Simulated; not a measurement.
[Ni(dmso-O)(H2O)5]2+ (C₂H₁₆NiO₆S²⁺) was relaxed with PBE-D4 (def2-SVP) in these states: charge +2 singlet, charge +2 triplet. The geometries follow in no particular order.

A:

```xyz
26

Ni    0.469   -0.709   -0.667
O     0.793    0.835    0.292
S    -0.452    1.752    0.758
C    -0.091    3.339   -0.023
C    -0.028    2.080    2.480
H    -0.835    4.074    0.349
H     0.941    3.654    0.226
H    -0.225    3.201   -1.112
H     0.996    2.497    2.537
H    -0.099    1.101    2.993
H    -0.778    2.789    2.887
O     0.382   -2.274   -1.738
H    -0.296   -2.371   -2.538
H     0.587   -3.156   -1.371
O    -0.807   -1.294    0.580
H    -0.557   -1.359    1.582
H    -1.315   -2.093    0.338
O     1.687   -0.001   -1.947
H     2.254   -0.660   -2.402
H     2.271    0.694   -1.573
O    -0.296   -1.268    3.090
H     0.504   -1.655    3.502
H    -1.024   -1.471    3.713
O    -1.212   -2.383   -3.670
H    -0.854   -2.383   -4.581
H    -2.015   -2.940   -3.708
```

B:

```xyz
26

Ni    0.544    0.177    1.102
O    -0.831   -0.241   -0.301
S    -0.663    0.250   -1.804
C    -2.368    0.447   -2.371
C    -0.170   -1.231   -2.722
H    -2.345    0.675   -3.456
H    -2.931   -0.485   -2.169
H    -2.799    1.304   -1.820
H    -0.896   -2.046   -2.532
H     0.842   -1.491   -2.361
H    -0.129   -0.978   -3.801
O     1.732    0.555    2.780
H     2.253    1.383    2.756
H     2.245   -0.069    3.331
O     2.043   -0.744   -0.030
H     2.044   -1.699    0.195
H     2.984   -0.473   -0.014
O    -0.954    1.175    2.138
H    -0.935    1.233    3.115
H    -1.882    0.997    1.887
O     0.081   -1.800    1.597
H    -0.665   -2.002    0.989
H    -0.158   -2.182    2.466
O     1.105    2.103    0.549
H     0.425    2.760    0.806
H     1.429    2.380   -0.331
```

Problem. Judge from the bond lengths which geometry belongs to which state (an estimate).

Solution. A is the charge +2 singlet (Ni1–O21 3.874 Å, Ni1–O24 3.828 Å, Ni1–O15 1.878 Å); B is the charge +2 triplet (Ni1–O21 2.090 Å, Ni1–O24 2.080 Å, Ni1–O15 2.092 Å).

The restricted singlet is unstable towards broken spin symmetry in Hartree–Fock (as tested in another run); at PBE-D4/def2-SVP this wasn't settled. At PBE0-D4/def2-TZVP a triplet lies 1.03 eV below the charge +2 singlet. The charge +2 singlet has come apart into loosely held pieces.

Time and hardware: of two timed runs behind this (PBE-D4/def2-SVP relaxation; inputs of 26 atoms), the shorter took 83 s of wall time and the longer 3.1 min, on 4 threads of Arm Neoverse V1. Launch command: `dft run in.yaml --threads 4 --pin off --events-out ev --progress --plain --max-ram 9574MiB`. The hosts were shared, so the times are rough. The program was a development build.
